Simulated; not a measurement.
`CB[C@@H]1O[C@@H]1N` + H₂ → `NC1CO1` + `BC` at 500 K and 1 bar (hydrogenolysis of a C–B bond).

Computed with an electronic-structure code on PBE0-D4/def2-TZVP structures; ΔE is electronic, products minus reactants. CCSD(T)/CBS adds triple-zeta CCSD(T) − MP2 to the extrapolated MP2 energy (def2 sets, frozen cores). This one scheme is used for every species. One conformer a species, not always the lowest. Close contacts that the SMILES don't draw, and that count in the energies: N···B 1.74 Å in `CB[C@@H]1O[C@@H]1N`.

```
             species  CCSD(T)/CBS energy (Eh)  H − E (kJ/mol)  S (J/(mol·K))
`CB[C@@H]1O[C@@H]1N`               -273.59543           352.1          390.9
                  H₂                 -1.17544            41.0          145.5
            `NC1CO1`               -208.93796           228.4          318.1
                `BC`                -65.83255           172.2          281.8
```

H − E and S are ideal-gas, rigid-rotor, harmonic terms from PBE0-D4/def2-TZVP, for one conformer and one mirror image of each species. For small species the MP2-based limit differs from directly extrapolated CCSD(T) by up to some mEh (0.8 for H₂); such offsets cancel only in part. 1 Eh = 2625.50 kJ/mol, R = 8.31446 J/(mol·K).

Q: By hand: ΔE, ΔH, ΔS and ΔG.

A: ΔE = (-208.93796) + (-65.83255) − (-273.59543) − (-1.17544) = 0.00036 Eh = 0.9 kJ/mol. Δ(H − E) = 228.4 + 172.2 − 352.1 − 41.0 = 7.5, so ΔH = 8.4 kJ/mol. ΔS = 318.1 + 281.8 − 390.9 − 145.5 = 63.5 J/(mol·K). ΔG = 8.4 − 500 × (63.5)/1000 = -23.4 kJ/mol.

Q: By hand: the equilibrium constant, and the temperature at which ΔG would vanish if ΔH and ΔS stayed fixed.

A: log₁₀ K = −ΔG/(RT ln 10) = 2.4. ΔG = 0 at ΔH/ΔS = 132 K, though so small a ΔH makes that figure unsure.

TΔS isn't small against ΔH here. A doubt of 5 kJ/mol in ΔE shifts log₁₀ K by 0.5 here. Other conformers and mirror images would add mixing entropy, several J/(mol·K) or more a flexible species. These are equilibria of isolated gas molecules and say nothing of rates. Largest T1 diagnostic: 0.011 (customary marks: 0.02 for closed shells, 0.045 for open ones).

Wall times of runs on species here (2 to 14 atoms): PBE0-D4/def2-TZVP relaxation (4 runs), 0.15 to 34 s each; PBE0-D4/def2-TZVP vibrational analysis (4 runs), 0.15 s to 4.2 min each. They ran on 2 to 4 threads of Arm Neoverse V1 or Arm Neoverse V2 (where recorded). Some hosts were shared, and the program was a development build.
